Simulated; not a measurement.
Species: Os17+. Configuration: [Kr] 4d10 4f12 5s1. All-electron calculation, scalar-relativistic Kohn-Sham, PBEsol, spin-polarised, spherical densities, finite nucleus; open shells are filled with parallel spins first (spin-orbit coupling, left out, can overturn this in heavy ions); Fermi nuclear charge, rms radius 5.4126 fm. Program: a radial shooting solver on a logarithmic mesh with Libxc functionals.

Radial electron density D(r) = 4 pi r^2 rho(r):

| r (bohr) | D(r) (e/bohr) | spin D(r) |
|---|---|---|
| 0.0022 | 26.82 | 0.0219 |
| 0.002865 | 37.59 | 0.0300 |
| 0.003761 | 51.51 | 0.0397 |
| 0.004897 | 67.17 | 0.0492 |
| 0.006377 | 83.22 | 0.0560 |
| 0.00837 | 96.99 | 0.0560 |
| 0.0109 | 104.0 | 0.0451 |
| 0.01419 | 102.7 | 0.0237 |
| 0.01863 | 95.72 | 0.00139 |
| 0.02426 | 92.69 | 0.00296 |
| 0.03158 | 103.5 | 0.0476 |
| 0.04146 | 126.8 | 0.116 |
| 0.05398 | 140.8 | 0.124 |
| 0.07029 | 129.1 | 0.0438 |
| 0.09226 | 109.8 | 0.0600 |
| 0.1201 | 116.9 | 0.399 |
| 0.1564 | 128.9 | 0.909 |
| 0.2053 | 100.6 | 1.65 |
| 0.2674 | 68.72 | 3.23 |
| 0.3482 | 74.88 | 4.66 |
| 0.457 | 74.40 | 4.06 |
| 0.595 | 43.95 | 3.12 |
| 0.7748 | 16.29 | 2.88 |
| 1.017 | 4.039 | 1.65 |
| 1.324 | 0.6327 | 0.393 |
| 1.724 | 0.04059 | 0.0302 |
| 2.263 | 0.0005915 | 0.000478 |

D(r) has 4 maxima, at r = 0.0119, 0.0549, 0.153, 0.402 bohr, and minima at 0.0231, 0.0984, 0.285 bohr, inside which lie 1.91, 11.04, 30.01 electrons.

Timing: the run behind this took 0.25 s (wall time) on one thread (processor not recorded).
